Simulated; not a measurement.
Two isomers of C2H7InO: A = `OC[CH2][InH2]`, B = `C[CH2][InH][OH]`.

Isolated molecules relaxed with PBE0-D4/def2-TZVP; ΔE leaves out vibrations. CBS: MP2 limit from def2 TZ/QZ plus the TZ coupled-cluster correction, frozen cores. Functionals use def2-TZVPP. B3LYP here is the variant with VWN-RPA as its local correlation; programs differ in this. def2 core potentials past Kr. For In outer-core shells are correlated without core-valence functions, which leaves a few kJ/mol of doubt a bond. Each species was taken in one conformer, which may not be the lowest. Close contacts that the SMILES don't draw, and that count in the energies: In···O 2.48 Å in `OC[CH2][InH2]`.

**Question.** Which isomer does CCSD(T)/CBS put lower? Give the gap. (An estimate is asked.)

**Answer.** The calculation gave: B, by 101.7 kJ/mol.

**Question.** Give E(B) − E(A) in kJ/mol with B3LYP-D4, CCSD/def2-TZVPP, B2PLYP, HF/def2-TZVPP, ωB97M-V, CCSD(T)/def2-SVP, BLYP-D4. (Best estimate.)

**Answer.** The program gave: B3LYP-D4 -100.0, CCSD/def2-TZVPP -95.0, B2PLYP -104.8, HF/def2-TZVPP -92.5, ωB97M-V -90.0, CCSD(T)/def2-SVP -76.2, BLYP-D4 -105.7. None reverses the order clearly.

**Question.** Does the order hold for the free energy at 298.15 K (harmonic terms from PBE0-D4)? (An estimate is asked.)

**Answer.** Computed: Yes: G(B) − G(A) = -102.4 kJ/mol, for one conformer each. Modes under 60 cm⁻¹, often nearly free rotors, make the harmonic entropy too high.

Largest T1 diagnostic: 0.014.

From PBE to PBE0 (25 % exact exchange), in def2-TZVPP and without D4, E(B) − E(A) moves by +6.6 kJ/mol. Leaving LDA and LC-ωPBE aside and taking each functional with its dispersion term where it has one, the values, not all of them listed here, spread over 16.5 kJ/mol, from BLYP-D4 to B97M-V. LDA lies +22.0 kJ/mol from PBE without D4.

Wall times of runs on species here (11 atoms): BLYP-D4/def2-TZVPP single point (2 runs), 1.2 to 2.4 s each; PBE0-D4/def2-TZVPP single point (2 runs), 2.7 to 2.8 s each; CCSD(T)/def2-SVP single point (2 runs), 4.1 to 6 s each; B97M-V/def2-TZVPP single point (2 runs), 4.5 to 9.5 s each; PBE0-D4/def2-TZVP relaxation (2 runs), 39 to 68 s each; CCSD(T)/def2-TZVPP single point (2 runs), 81 s to 2.8 min each. They ran on 4 threads of Arm Neoverse V2 or Intel Xeon Platinum 8559C. The hosts were shared, so the times are rough. The program was a development build.
